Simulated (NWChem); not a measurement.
```csv
,SMILES,formula,geometry optimised at
A,O1CC[Si@@H]1F,C2H5FOSi,PBE0/def2-SVP
B,F[SiH]1COC1,C2H5FOSi,PBE0/def2-SVP
C,C[SiH2]C(=O)O,C2H6O2Si,B3LYP/6-31G* (spherical d)
D,F/C=C/O[SiH3],C2H5FOSi,PBE0/def2-SVP
```

Task: Rank by dipole moment, lowest first, as NWChem gives it at CAM-B3LYP/def2-TZVP. Flexible species stand in one conformer each, which need not be the lowest.

Result: B (0.35 D), C (1.12 D), D (1.70 D), A (2.49 D)
